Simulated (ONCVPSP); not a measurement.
## What the settings do to the ONCV potential of holmium

Base potential:

```json
{
  "Element": "holmium",
  "Generator": "ONCVPSP 4.0.1",
  "Type": "optimised norm-conserving Vanderbilt (ONCV)",
  "Functional": "LDA (Perdew-Wang 92)",
  "Relativity": "scalar-relativistic",
  "Frozen core": "[Kr] 4d10",
  "Valence charge": "21",
  "Reference configuration": "4f11 5s2 5p6 6s1.5 (charge +0.5)",
  "Partial waves": "5s+6s: rc 1.85 bohr, ncon 3, nbas 7, qcut 7.4 1/bohr, 2 projectors; 5p: rc 2.00 bohr, ncon 4, nbas 7, qcut 6.2 1/bohr, 1 projector; d scattering state at 0.29 Ha: rc 1.70 bohr, ncon 5, nbas 8, qcut 4.7 1/bohr, 2 projectors, debl 2.3 Ha; 4f: rc 0.85 bohr, ncon 5, nbas 10, qcut 16.4 1/bohr, 1 projector",
  "Local potential": "polynomial inside 0.65 bohr (lpopt 5, dvloc0 0 Ha)",
  "Core correction": "none"
}
```

In the d channel the program set the typed energies aside and used 0.050, 2.350 Ha.

All-electron outer shells of the reference configuration (LDA (PZ), scalar-relativistic, ld1.x):

```json
{"shell": "5s", "level (eV)": "-53.70", "outermost node (bohr)": "0.62", "outermost maximum (bohr)": "1.13"}
{"shell": "5p", "level (eV)": "-29.16", "outermost node (bohr)": "0.66", "outermost maximum (bohr)": "1.29"}
{"shell": "6s", "level (eV)": "-6.50", "outermost node (bohr)": "1.54", "outermost maximum (bohr)": "3.26"}
{"shell": "4f", "level (eV)": "-6.50", "outermost node (bohr)": "–", "outermost maximum (bohr)": "0.52"}
```

Cutoffs, loose and tight: the cutoffs (Ha) at which the residual kinetic energy of the hardest occupied pseudo-wave falls to 1 and 0.1 mHa per electron. They do not see the model core or the augmentation charge, which bear on the density cutoff. Test errors are all-electron minus pseudo excitation energies from the reference, over the configurations 4f11 5s2 5p6 6s2; 4f11 5s2 5p6 6s1; 4f11 5s2 5p6 6s0; 4f11 5s2 5p6 6s0 6p1. A dash means not determined; rows that change the core or the reference have their own tests.

1 further variants are left out, since the program set their typed debl aside.

A true bound ghost makes a file unfit for plane-wave use even where its test errors are small: the radial tests pick states by their node count and pass the ghost by.

```tsv
change	outcome	cutoff, loose	cutoff, tight	bound ghosts	GHOST(+) flags above zero	largest test error (meV)
base	generated, projector energies reset by the program	468 Ha	591 Ha	s, p	s, d	tests left out (the all-electron energies of this program are off by 10 to 40 meV for near-neutral 4f atoms)
core correction polynomial model core, fcfact 0.5	generated, projector energies reset by the program	468 Ha	591 Ha	s, p	s, d	tests left out (the all-electron energies of this program are off by 10 to 40 meV for near-neutral 4f atoms)
d: qcut 6.8	generated, projector energies reset by the program	468 Ha	591 Ha	s, p	s, d	tests left out (the all-electron energies of this program are off by 10 to 40 meV for near-neutral 4f atoms)
s: qcut 10.6	failed: ERROR pspot: first pseudo wave function has node, program will stop	–	–	–	–	–
f: ncon 3, nbas 8	generated, projector energies reset by the program	132 Ha	434 Ha	s, p	s, d	tests left out (the all-electron energies of this program are off by 10 to 40 meV for near-neutral 4f atoms)
s: rc 2.44	generated, projector energies reset by the program	468 Ha	591 Ha	s, p	s, d	tests left out (the all-electron energies of this program are off by 10 to 40 meV for near-neutral 4f atoms)
p: nbas 8	generated, projector energies reset by the program	468 Ha	591 Ha	s, p	s, d	tests left out (the all-electron energies of this program are off by 10 to 40 meV for near-neutral 4f atoms)
local potential polynomial inside 0.65 bohr (lpopt 2, dvloc0 0 Ha)	generated, projector energies reset by the program	468 Ha	591 Ha	s, p	d	tests left out (the all-electron energies of this program are off by 10 to 40 meV for near-neutral 4f atoms)
s: qcut 9.3; p: qcut 7.8; d: qcut 5.9; f: qcut 20.7	failed: ERROR pspot: first pseudo wave function has node, program will stop	–	–	–	–	–
```

Q: What comes out with this change to the base: functional PBE?

A: outcome: generated, projector energies reset by the program; cutoff, loose: 467 Ha; cutoff, tight: 596 Ha; bound ghosts: s, p; GHOST(+) flags above zero: s, d; largest test error (meV): tests left out (the all-electron energies of this program are off by 10 to 40 meV for near-neutral 4f atoms).

Q: What comes out with this change to the base: all radii scaled by about 1.19 (s 2.20, p 2.38, d 2.02, f 1.02 bohr); local potential polynomial inside 0.78 bohr (lpopt 5, dvloc0 0 Ha)?

A: outcome: generated, projector energies reset by the program; cutoff, loose: 124 Ha; cutoff, tight: 211 Ha; bound ghosts: s, p; GHOST(+) flags above zero: d; largest test error (meV): tests left out (the all-electron energies of this program are off by 10 to 40 meV for near-neutral 4f atoms).

Time and hardware: 11 timed runs behind this (2 unconverged or failed) lasted 0.26 to 6.1 s of wall time each (median 5.7 s), on one thread (processor not recorded).
